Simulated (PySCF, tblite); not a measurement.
Isomers of C6H9O (doublet state). Calculated harmonic vibrations of the isolated species, GFN2-xTB (tblite), most abundant isotopes, no scaling. Against measured fundamentals such values can be off by several per cent, at times by over 20. One conformer each. Open shells enter through the occupations alone, without spin polarisation, and single modes of such species can be off by tens of per cent.

Electronic energies: B3LYP/pcH-1 single points on the GFN2-xTB geometries (PySCF, gas phase).

```json
{"SMILES": "C[C]1CCCC1=O", "electronic energy, lowest = 0 (kJ/mol)": "0.0"}
{"SMILES": "C[C@H]1C=CC[C]1O", "electronic energy, lowest = 0 (kJ/mol)": "117.9"}
{"SMILES": "C=C([CH]C)C(C)=O", "electronic energy, lowest = 0 (kJ/mol)": "58.5"}
{"SMILES": "C[C@@H]1C[CH]CC1=O", "electronic energy, lowest = 0 (kJ/mol)": "60.3"}
```

How do GFN2-xTB zero-point energies change the relative energies?

```tsv
SMILES	ZPE (kJ/mol)	of it from modes above 1550 cm⁻¹	electronic (kJ/mol)	with ZPE, lowest = 0 (kJ/mol)	lowest mode (cm⁻¹)	rings
C[C]1CCCC1=O	350.1	170.1	0.0	0.0	74	1
C=C([CH]C)C(C)=O	339.0	175.0	58.5	47.4	40	0
C[C@@H]1C[CH]CC1=O	345.0	170.4	60.3	55.2	59	1
C[C@H]1C=CC[C]1O	346.0	174.1	117.9	113.9	79	1
```

The zero-point energies span 11.1 kJ/mol, from `C=C([CH]C)C(C)=O` to `C[C]1CCCC1=O`. The order is unchanged.

And how do the electronic energies of GFN2-xTB itself compare?

`C[C]1CCCC1=O` 0.0; `C=C([CH]C)C(C)=O` 132.5; `C[C@@H]1C[CH]CC1=O` 74.1; `C[C@H]1C=CC[C]1O` 115.3 kJ/mol, lowest = 0. Against the energies above, taken from the same isomer `C[C]1CCCC1=O`, the largest difference is 74.0 kJ/mol.

What do entropy and thermal enthalpy add at 298.15 K and 1 bar (rigid rotor, harmonic oscillator, one conformer each)?

```csv
SMILES,point group,symmetry number,S (J/(mol K)),H − H(0) (kJ/mol),ZPE + H − H(0) − TS (kJ/mol)
C[C]1CCCC1=O,C1,1,357.1,21.69,265.3
C=C([CH]C)C(C)=O,C1,1,389.1,25.58,248.6
C[C@@H]1C[CH]CC1=O,C1,1,360.1,22.22,259.8
C[C@H]1C=CC[C]1O,C1,1,358.4,22.42,261.6
```

S holds R ln(2S + 1) for the spin.

Wall times with 16 atoms in the input: PySCF (4 runs), 55 to 93 s each. They ran on one thread of various Arm Neoverse and Intel Xeon processors. The times give a sense of scale. The hosts were shared with other jobs, which can slow a run.
